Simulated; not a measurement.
`[CH3][Sn]([F])([F])[I]` + H₂S → `[CH3][Sn]([F])([F])[SH]` + HI  (ligand exchange at the Sn–I bond)

Gas-phase electronic energies from the program, PBE0-D4/def2-TZVP geometries. CCSD(T)/CBS adds triple-zeta CCSD(T) − MP2 to the extrapolated MP2 energy (def2 sets, frozen cores). This one scheme is used for every species. Functionals use def2-TZVPP. B3LYP here is the variant with VWN-RPA as its local correlation; programs differ in this. HSE06 is defined as in plane-wave codes. def2 core potentials past Kr. For I, Sn outer-core shells are correlated without core-valence functions, which leaves a few kJ/mol of doubt a bond. Each species was taken in one conformer, which may not be the lowest.

| level | ΔE (kJ/mol) | difference from CCSD(T)/CBS |
| --- | --- | --- |
| LDA (SPW92) | 39.9 | -9.7 |
| B97M-V | 39.5 | -10.1 |
| PBE0-D4 | 45.3 | -4.3 |
| B3LYP-D4 | 46.0 | -3.6 |
| r2SCAN0-D4 | 46.8 | -2.8 |
| HSE06-D4 | 45.6 | -4.0 |
| ωB97X-V | 44.3 | -5.3 |
| ωB97M-V | 43.9 | -5.7 |
| PBE | 42.8 | -6.8 |
| r2SCAN | 45.2 | -4.4 |
| B3LYP | 45.2 | -4.4 |
| MP2/def2-SVP | 47.3 | -2.3 |
| MP2/def2-TZVPP | 45.3 | -4.3 |
| SCS-MP2/def2-TZVPP | 44.3 | -5.3 |
| CCSD/def2-TZVPP | 41.3 | -8.3 |
| HF/def2-QZVPP | 52.8 | 3.2 |
| CCSD(T)/CBS | 49.6 | 0 |

(1) What do rigid-rotor, harmonic-oscillator terms from PBE0-D4/def2-TZVP frequencies (298.15 K, 1 bar) make of the CCSD(T)/CBS value? (Estimate.)

Largest T1 diagnostic among the species: 0.013.

## Answers

(1) Computed: ΔZPE = -3.9 kJ/mol, ΔH = +46.1 kJ/mol, ΔS = 3 J/(mol·K), ΔG = +45.1 kJ/mol. Modes under 50 cm⁻¹ make the entropy rough.

From BLYP to BHLYP (50 % exact exchange), in def2-TZVPP and without D4, ΔE moves by +3.8 kJ/mol. At CCSD(T), def2-SVP lies −5.3 kJ/mol from the extrapolated value and def2-TZVPP −9.3 kJ/mol. In def2-TZVPP, CCSD(T) changes the Hartree–Fock value by −11.0 kJ/mol (the triples alone add −1.0 kJ/mol) and MP2 changes it by −6.0 kJ/mol.

CCSD(T)/CBS has its own doubt, a few kJ/mol and more with outer-core shells, so smaller differences from it don't rank the levels.

Wall-clock times of runs on species here (2 to 9 atoms): PBE0-D4/def2-TZVPP single point (4 runs), 0.25 to 3.4 s each on 2 to 4 threads; r2SCAN0-D4/def2-TZVPP single point (4 runs), 0.55 to 6 s each on 2 to 4 threads; wB97X-V/def2-TZVPP single point (4 runs), 0.45 to 8.5 s each on 2 to 4 threads; CCSD(T)/def2-QZVPP single point (2 runs), 2.6 to 8 s each on 2 threads; MP2/def2-QZVPP single point (2 runs), 16 to 19 s each on 4 threads; CCSD(T)/def2-TZVPP single point (4 runs), 0.3 s to 5.3 min each on 2 to 4 threads. The processor was Arm Neoverse V2 (where recorded). Some hosts were shared, so the times are rough. The program was a development build.
